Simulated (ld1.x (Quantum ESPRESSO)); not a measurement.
**Transferability test, RRKJ potential for zinc**

Zn, norm-conserving RRKJ (Kleinman–Bylander form), made with ld1.x (Quantum ESPRESSO) 7.5 (PBE, scalar-relativistic). Core [Ne], reference 3s2 3p6 3d10 4s1.5 4p0 (charge +0.5). Waves: 3p (bound): rc 0.90 bohr; 3d (bound): rc 0.90 bohr; 3s (bound): rc 0.60 bohr. Local part: the s channel. Core correction: a·sin(br)/r model core inside 0.55 bohr.

Occupied shells without a wave of their own: 4s. They enter only through the test configuration that unscreens the potential, and ld1.x also counts them in the model core charge.

Energies are relative to the spin-unpolarised reference configuration 3s2 3p6 3d10 4s1.5 4p0; without spin polarisation the order of configurations can differ from experiment. The frozen-core shift is the all-electron ΔE with the core orbitals held at their reference shape minus the fully relaxed ΔE.

ld1.x takes every shell without a wave as core, so the model core holds the 4s electrons as well and exchange and correlation see them twice. This cancels in the reference configuration, but the file is broken for other ones, and its errors say nothing about a proper core correction.

```tsv
valence configuration	charge	ΔE all-electron (eV)	error AE − PS (meV)	frozen-core shift (meV)
3s2 3p6 3d10 4s2 4p0	0	-3.941	-3.6	-0.5
3s2 3p6 3d10 4s1 4p0	+1	5.948	-63	+0.7
3s2 3p6 3d10 4s0 4p0	+2	24.390	-414	+2.9
3s2 3p6 3d9 4s2 4p0	+1	13.960	+40	-4.5
3s2 3p6 3d10 4s1 4p1	0	1.146	-68	+0.2
3s2 3p5 3d10 4s2 4p0	+1	88.092	+25	+26
3s2 3p6 3d10 4s0 4p2	0	6.617	-177	+0.9
```

Levels in the configuration 3s2 3p6 3d9 4s2 4p0:

```csv
level,all-electron (eV),pseudo (eV)
3s,-146.365,-146.385
3p,-100.363,-100.380
3d,-26.314,-26.292
4s,-15.892,-15.969
```

A variational frozen-core shift is positive and of second order in the change. This column holds negative values, so the frozen-core run of ld1.x carries numerical noise or an error of first order here, and the column gives no more than the rough size of the effect.

The calculation behind this needed 2 s of wall time on one thread (processor not recorded).
